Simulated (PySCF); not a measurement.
First SCF of a structure search on singlet AtI3, at a hand-made T-shaped geometry. PySCF input:

```python
from pyscf import gto, scf, dft
mol = gto.M(atom='''
At     0.000000     0.000000     0.000000
I      0.000000     0.000000     2.800000
I      2.798300     0.000000     0.097700
I     -2.798300     0.000000     0.097700''',
    basis={'At': 'def2-SVP', 'I': 'def2-SVP'},
    ecp={'At': 'def2-SVP', 'I': 'def2-SVP'},
    charge=0, spin=0)
mf = dft.RKS(mol, xc='PBE0')
mf.grids.atom_grid = (50, 194)
aux = {'At': 'def2-universal-JKFIT', 'I': 'def2-universal-JKFIT'}
mf = mf.density_fit(auxbasis=aux)
mf.conv_tol = 1e-08
mf.diis_space = 10
mf.max_cycle = 60
mf.init_guess = 'huckel'
mf.verbose = 4
mf.kernel()
```

Excerpt of the output (cycles and frontier levels):

```
init E= -1155.32247261392
  HOMO = -0.285295419209865  LUMO = -0.279978148199686  gap/eV = 0.14469
cycle= 1 E= -1154.88528605118  delta_E= 0.437  |g|= 1.38  |ddm|=    4
  HOMO = -0.00866980546744767  LUMO = 0.0377060350787888  gap/eV = 1.26195
cycle= 2 E= -1154.20470217508  delta_E= 0.681  |g|= 1.95  |ddm|= 5.33
  HOMO = -0.239362500122462  LUMO = -0.155008177067828  gap/eV = 2.29540
cycle= 3 E= -1155.59680599315  delta_E= -1.39  |g|= 0.274  |ddm|= 3.07
  HOMO = -0.245010163611072  LUMO = -0.193305710058635  gap/eV = 1.40695
cycle= 4 E= -1155.60175998415  delta_E= -0.00495  |g|= 0.276  |ddm|= 1.16
  HOMO = -0.260415519726457  LUMO = -0.183599793830414  gap/eV = 2.09026
cycle= 5 E= -1155.63333190745  delta_E= -0.0316  |g|= 0.0148  |ddm|= 0.57
  HOMO = -0.261757160782842  LUMO = -0.181702254057166  gap/eV = 2.17840
cycle= 6 E= -1155.6333937174  delta_E= -6.18e-05  |g|= 0.00937  |ddm|= 0.0419
  HOMO = -0.2610578778294  LUMO = -0.181566943799589  gap/eV = 2.16306
cycle= 7 E= -1155.63342188297  delta_E= -2.82e-05  |g|= 0.00263  |ddm|= 0.0157
  HOMO = -0.260989889959007  LUMO = -0.181806306120908  gap/eV = 2.15470
cycle= 8 E= -1155.63342479499  delta_E= -2.91e-06  |g|= 0.000606  |ddm|= 0.00497
  HOMO = -0.2609550118991  LUMO = -0.181869516005207  gap/eV = 2.15203
cycle= 9 E= -1155.63342498651  delta_E= -1.92e-07  |g|= 0.000126  |ddm|= 0.00153
  HOMO = -0.260944699527719  LUMO = -0.181881096986434  gap/eV = 2.15143
cycle= 10 E= -1155.63342499884  delta_E= -1.23e-08  |g|= 2.8e-05  |ddm|= 0.000588
  HOMO = -0.260945639294574  LUMO = -0.18188215503705  gap/eV = 2.15143
cycle= 11 E= -1155.6334249996  delta_E= -7.64e-10  |g|= 8.2e-06  |ddm|= 0.000143
  HOMO = -0.26094521206748  LUMO = -0.181880078119636  gap/eV = 2.15147
Extra cycle  E= -1155.63342499969  delta_E= -8.91e-11  |g|= 8.72e-06  |ddm|= 6.63e-05
converged SCF energy = -1155.63342499969
```

No lower solution of this spin was found by a stability analysis within the restricted form, which does not test spin polarisation.

No spin–orbit coupling is included, which matters more the heavier the element.

The search for the lowest solution, with the stability check, took 8 s on 2 threads of a shared Arm Neoverse V1 host, with 104 basis functions; the process peaked at 0.36 GiB.
